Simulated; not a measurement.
Species: In+. Configuration: [Kr] 4d10 5s1.5 4f0.5 (fractional occupations, a model configuration). All-electron calculation, Dirac Kohn-Sham, PBE, spin-unpolarised, spherical densities, finite nucleus; open shells are shared between the two j in proportion to 2j + 1; Fermi nuclear charge, rms radius 4.6156 fm. Program: a radial shooting solver on a logarithmic mesh with Libxc functionals.

Normalised radial functions P(r) = r R(r) (large component), r in bohr:

```
   r/bohr * 4p1/2, o 4p3/2, + 5s1/2 (the largest magnitude, 1.19, reaches the edge; | marks zero, & curves that meet)
 0.001421                             &+
 0.002333                             &+
 0.003831                             &+
 0.006241                             o*+
  0.01025                             |&+
  0.01683                             | &*
  0.02742                             |+   o*
  0.04502                            +|       o*
  0.07393                          +  |        *o
   0.1214                           + | *o
   0.1978                 *o          |   +
   0.3248                 o*          |   +
   0.5334                       +     |            o *
   0.8689                        +    |                          &
    1.427                             |          +*o
    2.343                             | &             +
    3.848                             &      +
    6.268                             &+
    10.29                             &
     16.9                             &
    27.53                             &
```

4p1/2: eigenvalue -93.846 eV, 2 radial nodes at r = 0.129, 0.409 bohr, <r> = 0.901 bohr, 90 % of the charge inside 1.33 bohr. 4p3/2: eigenvalue -87.200 eV, 2 radial nodes at r = 0.134, 0.422 bohr, <r> = 0.932 bohr, 90 % of the charge inside 1.37 bohr. 5s1/2: eigenvalue -17.746 eV, 4 radial nodes at r = 0.0372, 0.148, 0.401, 1.02 bohr, <r> = 2.41 bohr, 90 % of the charge inside 3.54 bohr.

The calculation behind this took 0.16 s (wall time) on one thread of Arm Neoverse V2. The host was shared with other jobs.
